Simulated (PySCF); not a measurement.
**Spinor energies of Ds⁷⁴⁺ (darmstadtium, charge +74)**

Start: [Kr]. Calculated with PySCF 2.14 in an uncontracted even-tempered set (15 s from 16 bohr⁻², ratio 2.8; 14 p from 21 bohr⁻², ratio 2.8; 9 d from 37 bohr⁻², ratio 2.8; 4 f from 89 bohr⁻², ratio 3): generalised Hartree-Fock with the X2C-1e Hamiltonian and a Gaussian nucleus; spin-orbit coupling (SO) screened by Boettger's factors.

| spinor shell | electrons | ε, screened SO (eV) | weight of nominal j (screened SO) | rms radius, screened SO (bohr) |
| --- | --- | --- | --- | --- |
| 1s1/2 | 2 | -187892.4 | 1.000 | 0.0112 |
| 2s1/2 | 2 | -42071.9 | 1.000 | 0.0459 |
| 2p1/2 | 2 | -41015.6 | 1.000 | 0.0376 |
| 2p3/2 | 4 | -31247.9 | 1.000 | 0.0497 |
| 3s1/2 | 2 | -14784.2 | 1.000 | 0.118 |
| 3p1/2 | 2 | -14308.8 | 1.000 | 0.110 |
| 3p3/2 | 4 | -11850.4 | 1.000 | 0.133 |
| 3d3/2 | 4 | -11163.9 | 1.000 | 0.113 |
| 3d5/2 | 6 | -10725.4 | 1.000 | 0.119 |
| 4s1/2 | 2 | -7023.1 | 1.000 | 0.246 |
| 4p1/2 | 2 | -6815.6 | 1.000 | 0.237 |
| 4p3/2 | 4 | -5981.4 | 1.000 | 0.266 |

```csv
quantity,screened SO
E (hartree),-39840.89200
M_J,0
⟨J²⟩,0.000
⟨L²⟩,0.518
⟨S²⟩,0.518
```

Breit and QED terms are absent; they matter most for the inner s and p1/2 levels.

Densities and radii are taken from the X2C orbitals without a picture-change correction, which distorts them close to the nucleus.

Time and hardware: the PySCF run behind this needed 13 s on one thread of Arm Neoverse N1. The host was shared with other jobs, which can slow a run. Work shared with other runs, such as the integrals, isn't counted.
